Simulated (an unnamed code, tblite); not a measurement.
Forces on cis-TiCl2(guanMe)2 (C₁₀H₂₄Cl₂N₆Ti) at its r2SCAN-D4/def2-SVP geometry. Charge 0, multiplicity 1.

The xTB rows come from tblite. HSE06 is defined as in plane-wave codes, on full-range PBE exchange. Single mean-field runs in def2-TZVP are fitted with def2-universal-jkfit.

GFN2-xTB (tblite), largest force 0.82 eV/Å:

```xyz
43
positions Å, forces eV/Å
Ti   -0.152   -1.532   -0.581    0.069    0.654    0.259
Cl   -1.565   -2.354   -2.161    0.315    0.210    0.598
Cl    0.929   -3.470   -0.088   -0.220    0.623   -0.273
N    -1.335    0.167   -0.232    0.305   -0.685   -0.093
C    -1.283    1.559   -0.572   -0.099    0.623   -0.023
C    -1.821   -0.344    0.892    0.154   -0.515   -0.065
N    -2.815    0.227    1.648   -0.005    0.108    0.065
C    -3.877    1.002    1.041   -0.183    0.026   -0.066
C    -2.909    0.000    3.075   -0.032    0.019    0.202
N    -1.218   -1.514    1.176    0.057    0.344   -0.721
C    -1.838   -2.603    1.897   -0.291   -0.174    0.231
H    -1.558    2.209    0.278    0.045   -0.164   -0.142
H    -1.942    1.807   -1.424    0.087   -0.164    0.191
H    -0.256    1.826   -0.880   -0.225   -0.155    0.102
H    -3.806    0.934   -0.052    0.015   -0.010    0.333
H    -4.857    0.593    1.345    0.301    0.093   -0.047
H    -3.845    2.066    1.339    0.047   -0.325   -0.032
H    -1.960   -0.402    3.450   -0.270    0.137   -0.157
H    -3.723   -0.696    3.347    0.213    0.215   -0.146
H    -3.098    0.961    3.585    0.035   -0.246   -0.193
H    -1.445   -3.552    1.504   -0.036    0.179    0.014
H    -1.614   -2.583    2.980    0.010    0.057   -0.227
H    -2.937   -2.608    1.774    0.199    0.042   -0.013
N     1.014   -0.544   -1.947   -0.043   -0.238    0.785
C     1.441   -0.923   -3.274    0.283    0.000   -0.320
C     1.809   -0.001   -1.006   -0.282   -0.352   -0.321
N     2.916    0.768   -1.272    0.032    0.104    0.034
C     3.011    1.574   -2.471    0.035    0.145   -0.134
C     4.070    0.761   -0.399    0.185   -0.049    0.051
N     1.377   -0.322    0.207   -0.419   -0.477   -0.339
C     1.569    0.455    1.398    0.215    0.384    0.423
H     2.526   -1.129   -3.314   -0.186    0.037    0.051
H     1.210   -0.152   -4.033    0.001   -0.104    0.210
H     0.906   -1.836   -3.571    0.060    0.127    0.108
H     2.022    1.662   -2.938    0.284   -0.043    0.183
H     3.355    2.589   -2.205   -0.074   -0.303   -0.023
H     3.719    1.157   -3.211   -0.182    0.081    0.271
H     3.961   -0.031    0.353   -0.009    0.226   -0.249
H     4.218    1.728    0.116   -0.099   -0.248   -0.198
H     4.980    0.547   -0.988   -0.284    0.075    0.124
H     0.608    0.549    1.932    0.189   -0.059   -0.209
H     2.276   -0.021    2.103   -0.123    0.024   -0.238
H     1.937    1.475    1.180   -0.075   -0.222   -0.005
```

PBE-D4/def2-TZVP (unnamed code), largest force 0.21 eV/Å:

```
Ti -0.026 -0.175 -0.059
Cl -0.126 -0.082 -0.136
Cl 0.099 -0.169 0.036
N -0.036 -0.008 -0.101
C 0.012 0.213 -0.002
C -0.146 0.113 0.092
N -0.008 0.010 0.014
C -0.125 0.073 -0.082
C 0.001 -0.015 0.167
N 0.082 -0.036 0.092
C -0.103 -0.150 0.102
H 0.013 -0.018 -0.051
H 0.012 -0.029 0.038
H -0.070 -0.019 0.026
H -0.001 0.011 0.065
H 0.042 0.016 -0.009
H 0.006 -0.050 -0.010
H -0.054 0.015 -0.018
H 0.035 0.036 -0.020
H 0.009 -0.039 -0.026
H -0.046 0.057 0.027
H -0.002 0.015 -0.048
H 0.057 -0.008 0.003
N -0.063 0.046 -0.078
C 0.079 -0.049 -0.181
C 0.151 0.125 -0.052
N 0.016 0.014 0.009
C 0.002 0.099 -0.129
C 0.133 -0.023 0.096
N 0.045 -0.090 0.096
C 0.027 0.145 0.151
H -0.050 0.000 -0.003
H 0.007 -0.019 0.044
H 0.049 0.053 0.013
H 0.056 -0.007 0.019
H -0.014 -0.044 -0.006
H -0.030 0.015 0.041
H 0.002 0.051 -0.038
H -0.015 -0.043 -0.029
H -0.039 0.010 0.021
H 0.064 -0.001 -0.045
H -0.026 0.008 -0.052
H -0.018 -0.052 0.024
```

HSE06-D4/def2-TZVP (unnamed code), largest force 0.47 eV/Å:

```
Ti 0.018 0.211 0.085
Cl 0.018 -0.008 0.033
Cl -0.013 0.027 -0.027
N -0.104 -0.251 0.381
C 0.001 0.209 -0.012
C -0.136 0.084 -0.010
N 0.163 -0.097 -0.109
C -0.058 0.032 -0.065
C 0.012 -0.019 0.092
N -0.152 0.275 -0.176
C -0.123 -0.119 0.105
H 0.073 -0.193 -0.239
H 0.156 -0.102 0.241
H -0.309 -0.099 0.110
H -0.009 0.023 0.306
H 0.281 0.097 -0.073
H 0.018 -0.302 -0.072
H -0.262 0.103 -0.107
H 0.226 0.194 -0.105
H 0.057 -0.254 -0.161
H -0.133 0.287 0.107
H -0.043 0.027 -0.307
H 0.313 0.002 0.023
N 0.204 0.054 0.309
C 0.102 -0.027 -0.166
C 0.122 0.045 0.001
N -0.178 -0.116 0.048
C -0.012 0.047 -0.076
C 0.061 -0.029 0.063
N 0.086 0.061 -0.423
C 0.040 0.132 0.152
H -0.302 0.049 0.020
H 0.053 -0.189 0.238
H 0.172 0.264 0.098
H 0.272 -0.032 0.126
H -0.097 -0.285 -0.051
H -0.198 0.095 0.226
H 0.018 0.225 -0.206
H -0.068 -0.263 -0.155
H -0.264 0.057 0.144
H 0.284 -0.027 -0.190
H -0.185 0.109 -0.231
H -0.105 -0.299 0.052
```

Time and hardware: 3 timed runs behind this (inputs of 43 atoms), on 1 to 2 threads of AMD EPYC 7R13, plus one NVIDIA H100 GPU for 2 of the runs. For example: PBE-D4/def2-TZVP single point in the unnamed code, 8.5 s on one NVIDIA H100 GPU, with 2 threads. The hosts and some GPUs were shared, and the unnamed code was a development build.
